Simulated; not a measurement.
Results of a calculation; reference values are marked as such.
Species: Rf-. Configuration: [Rn] 5f14 6d3 7s2. Level of theory: scalar-relativistic Kohn-Sham, r2SCAN, spin-polarised, spherical densities, finite nucleus; open shells are filled with parallel spins first (spin-orbit coupling, left out, can overturn this in heavy ions); meta-GGA in the generalised Kohn-Sham scheme; Fermi nuclear charge, rms radius 5.95 fm (estimated from 0.836 A^(1/3) + 0.57 fm); hard spherical wall at 6 bohr (a radial shooting solver on a logarithmic mesh with Libxc functionals).

Normalised radial functions P(r) = r R(r), r in bohr:

| r | 5f up | 6d up | 7p up |
|---|---|---|---|
| 0.001858 | 0.0000 | 0.0001 | 0.0035 |
| 0.002518 | 0.0000 | 0.0001 | 0.0056 |
| 0.003386 | 0.0000 | 0.0003 | 0.0087 |
| 0.004552 | 0.0000 | 0.0006 | 0.0134 |
| 0.006169 | 0.0001 | 0.0013 | 0.0204 |
| 0.008294 | 0.0002 | 0.0027 | 0.0299 |
| 0.01124 | 0.0005 | 0.0056 | 0.0423 |
| 0.01511 | 0.0014 | 0.0113 | 0.0557 |
| 0.02032 | 0.0038 | 0.0217 | 0.0665 |
| 0.02754 | 0.0103 | 0.0401 | 0.0671 |
| 0.03702 | 0.0261 | 0.0669 | 0.0476 |
| 0.05017 | 0.0632 | 0.0999 | 0.0006 |
| 0.06746 | 0.1368 | 0.1222 | -0.0593 |
| 0.0907 | 0.2635 | 0.1067 | -0.0934 |
| 0.1229 | 0.4405 | 0.0254 | -0.0508 |
| 0.1653 | 0.5878 | -0.0972 | 0.0594 |
| 0.224 | 0.5654 | -0.1690 | 0.1291 |
| 0.3011 | 0.2408 | -0.0807 | 0.0378 |
| 0.4048 | -0.3398 | 0.1297 | -0.1393 |
| 0.5487 | -0.9109 | 0.2580 | -0.1628 |
| 0.7377 | -1.1246 | 0.1261 | 0.0530 |
| 0.9998 | -0.9588 | -0.1943 | 0.2846 |
| 1.344 | -0.6333 | -0.4792 | 0.2701 |
| 1.807 | -0.3386 | -0.6159 | -0.0004 |
| 2.449 | -0.1456 | -0.6106 | -0.3791 |
| 3.293 | -0.0533 | -0.5131 | -0.6374 |
| 4.463 | -0.0146 | -0.3181 | -0.5620 |
| 6 | 0.0000 | 0.0000 | 0.0000 |

5f up: eigenvalue -6.912 eV, 1 radial node at r = 0.344 bohr, <r> = 0.948 bohr, 90 % of the charge inside 1.50 bohr. 6d up: eigenvalue 6.718 eV, 3 radial nodes at r = 0.131, 0.340, 0.840 bohr, <r> = 2.66 bohr, 90 % of the charge inside 4.09 bohr. 7p up (empty): eigenvalue 8.704 eV, 5 radial nodes at r = 0.0503, 0.142, 0.321, 0.696, 1.81 bohr, <r> = 3.59 bohr, 90 % of the charge inside 4.77 bohr.

Cost: the run behind this took 0.28 s of wall time on one thread (processor not recorded).
